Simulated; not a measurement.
Relaxation of W(C6H5NMe2)(CO)3 (C11H11NO3W) with RKS PBE-D4/def2-SVP.

```sh
$ dft run in.yaml --threads 2 --pin off --events-out ev --progress --plain --max-ram 22528MiB --backend cuda --devices 0, --max-vram 18GiB
```

```yaml
crystal:
  periodic: [false, false, false]
  atoms:
    - {symbol: W, position_ang: [-0.673010, -0.834790, -1.101300]}
    - {symbol: C, position_ang: [0.166180, 0.240200, 0.955550]}
    - {symbol: N, position_ang: [1.034640, 1.283860, 1.126940]}
    - {symbol: C, position_ang: [2.456250, 1.037650, 0.997530]}
    - {symbol: C, position_ang: [0.585690, 2.612590, 0.757870]}
    - {symbol: C, position_ang: [0.615700, -1.111920, 0.917840]}
    - {symbol: C, position_ang: [-0.294860, -2.173480, 0.833370]}
    - {symbol: C, position_ang: [-1.681410, -1.945620, 0.784660]}
    - {symbol: C, position_ang: [-2.132610, -0.618120, 0.773910]}
    - {symbol: C, position_ang: [-1.235450, 0.459070, 0.856700]}
    - {symbol: H, position_ang: [2.784870, 0.321450, 1.751510]}
    - {symbol: H, position_ang: [2.718570, 0.661430, 0.001140]}
    - {symbol: H, position_ang: [2.993260, 1.966720, 1.171040]}
    - {symbol: H, position_ang: [1.426490, 3.299400, 0.799790]}
    - {symbol: H, position_ang: [-0.170930, 2.968500, 1.459410]}
    - {symbol: H, position_ang: [0.173210, 2.630380, -0.258280]}
    - {symbol: H, position_ang: [1.664450, -1.344890, 1.039510]}
    - {symbol: H, position_ang: [0.080680, -3.191010, 0.881020]}
    - {symbol: H, position_ang: [-2.380940, -2.772170, 0.801500]}
    - {symbol: H, position_ang: [-3.198380, -0.411290, 0.776740]}
    - {symbol: H, position_ang: [-1.640120, 1.457980, 0.942090]}
    - {symbol: C, position_ang: [0.448260, 0.296260, -2.230580]}
    - {symbol: O, position_ang: [1.134970, 0.979760, -2.850200]}
    - {symbol: C, position_ang: [-2.029220, -0.412690, -2.446280]}
    - {symbol: O, position_ang: [-2.845020, -0.162800, -3.213150]}
    - {symbol: C, position_ang: [-0.154070, -2.207240, -2.394680]}
    - {symbol: O, position_ang: [0.152810, -3.029200, -3.133650]}
basis:
  gaussian: {orbitals: def2-SVP}
hamiltonian: {xc: pbe, dispersion: d4}
scf: {lower_state_search: "off"}
output: {orbitals: {seedname: orbitals}}
relax: {f_tol: 0.03, max_steps: 70}
```

Hardware: 2 threads of AMD EPYC 7R13 on a shared host and a share (18 GiB) of an NVIDIA H100 80GB HBM3. Wall time 23 s.

Positions (Å) and forces (eV/Å) at steps 1, 2, 3, 4, 5, 7 of 7:

```xyz
27
step=1 energy=-21010.8614 eV
W    -0.673   -0.835   -1.101   -0.143   -0.162    0.247
C     0.166    0.240    0.956    0.169    0.195    0.322
N     1.035    1.284    1.127    0.268    0.263   -0.166
C     2.456    1.038    0.998   -0.406   -0.098    0.074
C     0.586    2.613    0.758   -0.067   -0.366    0.161
C     0.616   -1.112    0.918    0.590    0.088    0.183
C    -0.295   -2.173    0.833   -0.009   -0.389   -0.002
C    -1.681   -1.946    0.785   -0.306   -0.406    0.182
C    -2.133   -0.618    0.774   -0.347    0.004   -0.018
C    -1.235    0.459    0.857   -0.084    0.568    0.142
H     2.785    0.321    1.752    0.276   -0.409    0.351
H     2.719    0.661    0.001    0.198   -0.224   -0.517
H     2.993    1.967    1.171    0.317    0.495    0.112
H     1.426    3.299    0.800    0.455    0.396    0.055
H    -0.171    2.969    1.459   -0.448    0.290    0.302
H     0.173    2.630   -0.258   -0.236    0.053   -0.514
H     1.664   -1.345    1.040    0.510   -0.084   -0.102
H     0.081   -3.191    0.881    0.186   -0.447   -0.131
H    -2.381   -2.772    0.801   -0.334   -0.395   -0.137
H    -3.198   -0.411    0.777   -0.469    0.101   -0.155
H    -1.640    1.458    0.942   -0.168    0.490   -0.117
C     0.448    0.296   -2.231   -1.015   -1.021    1.548
O     1.135    0.980   -2.850    1.589    1.598   -1.550
C    -2.029   -0.413   -2.446    1.239   -0.480    1.812
O    -2.845   -0.163   -3.213   -1.953    0.616   -1.963
C    -0.154   -2.207   -2.395   -0.558    1.323    1.794
O     0.153   -3.029   -3.134    0.747   -2.001   -1.912
27
step=2 energy=-21011.1866 eV
W    -0.681   -0.847   -1.086    0.016    0.025    0.495
C     0.169    0.247    0.994    0.154    0.230    0.039
N     1.050    1.298    1.112   -0.021   -0.034   -0.056
C     2.474    1.035    0.978   -0.139    0.011    0.022
C     0.581    2.632    0.757    0.034   -0.133    0.061
C     0.627   -1.115    0.936    0.462   -0.054   -0.035
C    -0.295   -2.187    0.832    0.071   -0.375   -0.211
C    -1.696   -1.958    0.793   -0.305   -0.362   -0.057
C    -2.148   -0.616    0.767   -0.373    0.021   -0.235
C    -1.243    0.474    0.871   -0.128    0.455   -0.055
H     2.815    0.308    1.734    0.051   -0.112    0.102
H     2.737    0.651   -0.029    0.053   -0.045   -0.145
H     3.028    1.970    1.151    0.092    0.145    0.023
H     1.426    3.333    0.803    0.134    0.110    0.020
H    -0.187    2.991    1.464   -0.122    0.048    0.099
H     0.160    2.658   -0.268   -0.048    0.023   -0.144
H     1.699   -1.347    0.950   -0.070    0.028    0.032
H     0.093   -3.216    0.759   -0.029    0.092    0.093
H    -2.402   -2.795    0.690    0.050    0.063    0.070
H    -3.223   -0.402    0.643    0.111   -0.019    0.098
H    -1.646    1.494    0.846    0.038   -0.074    0.036
C     0.507    0.354   -2.117   -0.151   -0.167   -0.210
O     1.227    1.074   -2.704    0.079    0.092    0.129
C    -2.121   -0.418   -2.375    0.227   -0.080   -0.122
O    -2.977   -0.163   -3.133   -0.146    0.035    0.030
C    -0.145   -2.298   -2.320   -0.073    0.221   -0.104
O     0.171   -3.159   -3.048    0.036   -0.144    0.026
27
step=3 energy=-21011.2156 eV
W    -0.684   -0.853   -1.088   -0.017   -0.017    0.026
C     0.172    0.252    0.973    0.007    0.033    0.055
N     1.054    1.302    1.099   -0.024   -0.022   -0.061
C     2.481    1.040    0.973   -0.018    0.010   -0.001
C     0.587    2.643    0.770    0.021   -0.028    0.012
C     0.633   -1.117    0.916    0.105    0.009   -0.022
C    -0.295   -2.194    0.812   -0.020   -0.103    0.028
C    -1.704   -1.965    0.782   -0.059   -0.072   -0.002
C    -2.156   -0.615    0.742   -0.091   -0.023    0.027
C    -1.247    0.482    0.848   -0.005    0.106   -0.031
H     2.816    0.296    1.723    0.000    0.001   -0.003
H     2.755    0.672   -0.043    0.007    0.005    0.002
H     3.036    1.976    1.167    0.003    0.000    0.000
H     1.433    3.349    0.847   -0.006   -0.005    0.013
H    -0.197    2.985    1.477   -0.002   -0.010   -0.003
H     0.179    2.696   -0.265    0.008    0.015    0.008
H     1.704   -1.349    0.950   -0.061    0.018   -0.007
H     0.090   -3.227    0.792   -0.025    0.100   -0.031
H    -2.413   -2.803    0.725    0.060    0.072   -0.011
H    -3.234   -0.402    0.668    0.104   -0.013   -0.027
H    -1.651    1.501    0.842    0.027   -0.057   -0.007
C     0.503    0.347   -2.121    0.096    0.094   -0.151
O     1.235    1.084   -2.677   -0.109   -0.103    0.167
C    -2.117   -0.438   -2.392   -0.115    0.043   -0.130
O    -2.985   -0.186   -3.141    0.106   -0.045    0.135
C    -0.155   -2.300   -2.331    0.065   -0.118   -0.113
O     0.159   -3.176   -3.048   -0.056    0.108    0.129
27
step=4 energy=-21011.2217 eV
W    -0.688   -0.859   -1.088    0.002    0.006    0.007
C     0.173    0.254    0.967    0.000    0.012    0.037
N     1.057    1.303    1.091   -0.026   -0.020   -0.046
C     2.484    1.043    0.966    0.010    0.002   -0.006
C     0.589    2.648    0.778    0.011   -0.003    0.005
C     0.634   -1.116    0.908   -0.011    0.009   -0.005
C    -0.297   -2.194    0.808   -0.024   -0.001    0.007
C    -1.706   -1.964    0.780    0.015    0.015    0.007
C    -2.156   -0.613    0.736    0.005   -0.014    0.004
C    -1.246    0.485    0.838    0.012   -0.009   -0.011
H     2.818    0.293    1.712   -0.008    0.017   -0.018
H     2.762    0.682   -0.052   -0.005    0.014    0.027
H     3.038    1.978    1.168   -0.013   -0.023   -0.005
H     1.435    3.354    0.872   -0.027   -0.023    0.007
H    -0.200    2.977    1.485    0.017   -0.017   -0.020
H     0.189    2.717   -0.261    0.017    0.009    0.033
H     1.704   -1.348    0.938   -0.016    0.005   -0.005
H     0.088   -3.224    0.777   -0.005    0.034   -0.001
H    -2.415   -2.801    0.717    0.018    0.023   -0.001
H    -3.232   -0.399    0.647    0.032   -0.001    0.002
H    -1.648    1.504    0.824    0.007   -0.017   -0.005
C     0.504    0.348   -2.107    0.074    0.073   -0.114
O     1.243    1.095   -2.636   -0.071   -0.066    0.109
C    -2.126   -0.448   -2.389   -0.085    0.022   -0.084
O    -3.003   -0.200   -3.127    0.065   -0.026    0.077
C    -0.157   -2.314   -2.322    0.040   -0.090   -0.079
O     0.156   -3.199   -3.026   -0.033    0.069    0.077
27
step=5 energy=-21011.2255 eV
W    -0.691   -0.866   -1.097   -0.010   -0.011    0.003
C     0.175    0.256    0.956    0.015    0.013    0.002
N     1.059    1.302    1.078   -0.019    0.000   -0.019
C     2.487    1.044    0.955    0.019   -0.003   -0.007
C     0.593    2.652    0.792    0.004    0.009    0.003
C     0.634   -1.114    0.894   -0.062    0.009    0.006
C    -0.299   -2.192    0.802   -0.015    0.054    0.005
C    -1.708   -1.960    0.777    0.052    0.057    0.002
C    -2.155   -0.608    0.725    0.051    0.003    0.008
C    -1.243    0.490    0.820    0.015   -0.062    0.002
H     2.820    0.287    1.693   -0.005    0.013   -0.013
H     2.770    0.697   -0.066   -0.010    0.009    0.023
H     3.040    1.977    1.170   -0.012   -0.018   -0.004
H     1.434    3.359    0.918   -0.027   -0.025    0.003
H    -0.208    2.960    1.496    0.019   -0.012   -0.022
H     0.207    2.750   -0.250    0.016    0.001    0.034
H     1.703   -1.346    0.921    0.021   -0.007    0.000
H     0.085   -3.220    0.773    0.011   -0.030    0.000
H    -2.417   -2.794    0.719   -0.020   -0.023   -0.002
H    -3.228   -0.393    0.635   -0.032    0.007   -0.003
H    -1.643    1.508    0.798   -0.010    0.017   -0.002
C     0.507    0.353   -2.097    0.032    0.035   -0.053
O     1.256    1.117   -2.585   -0.042   -0.040    0.046
C    -2.140   -0.466   -2.392    0.011   -0.002   -0.010
O    -3.030   -0.226   -3.117   -0.003   -0.003    0.003
C    -0.159   -2.334   -2.317    0.005    0.001   -0.018
O     0.153   -3.234   -3.001   -0.003    0.006    0.013
27
step=7 energy=-21011.2268 eV
W    -0.696   -0.872   -1.105   -0.022   -0.022    0.004
C     0.177    0.259    0.947    0.010   -0.001   -0.002
N     1.063    1.301    1.069   -0.003    0.008    0.007
C     2.490    1.044    0.943    0.000   -0.001   -0.004
C     0.599    2.657    0.811    0.002    0.000    0.001
C     0.632   -1.112    0.887    0.015    0.004    0.005
C    -0.304   -2.187    0.802   -0.001   -0.004    0.000
C    -1.710   -1.952    0.779   -0.003   -0.013    0.001
C    -2.155   -0.600    0.718   -0.005    0.011    0.000
C    -1.240    0.495    0.807   -0.010    0.009    0.001
H     2.823    0.279    1.673    0.002   -0.003    0.003
H     2.772    0.707   -0.081    0.000   -0.003   -0.004
H     3.043    1.974    1.167    0.002    0.004   -0.001
H     1.435    3.360    0.976   -0.003   -0.002    0.003
H    -0.216    2.941    1.507    0.000   -0.001   -0.003
H     0.236    2.784   -0.234    0.002    0.001    0.001
H     1.701   -1.347    0.914   -0.002    0.000    0.002
H     0.079   -3.217    0.778   -0.003    0.002   -0.001
H    -2.422   -2.785    0.729    0.002    0.002   -0.002
H    -3.228   -0.382    0.629    0.003   -0.001   -0.001
H    -1.637    1.514    0.776    0.001   -0.001    0.001
C     0.496    0.357   -2.098    0.006    0.011    0.009
O     1.245    1.134   -2.563   -0.005   -0.004   -0.011
C    -2.148   -0.492   -2.401    0.010    0.004    0.006
O    -3.042   -0.266   -3.125   -0.006   -0.002   -0.009
C    -0.155   -2.345   -2.315    0.006    0.009    0.003
O     0.162   -3.250   -2.990    0.002   -0.006   -0.008
```

In the def2 sets W takes a core potential; there is no spin–orbit coupling. The relaxation made no stability test and no search for a lower SCF solution.
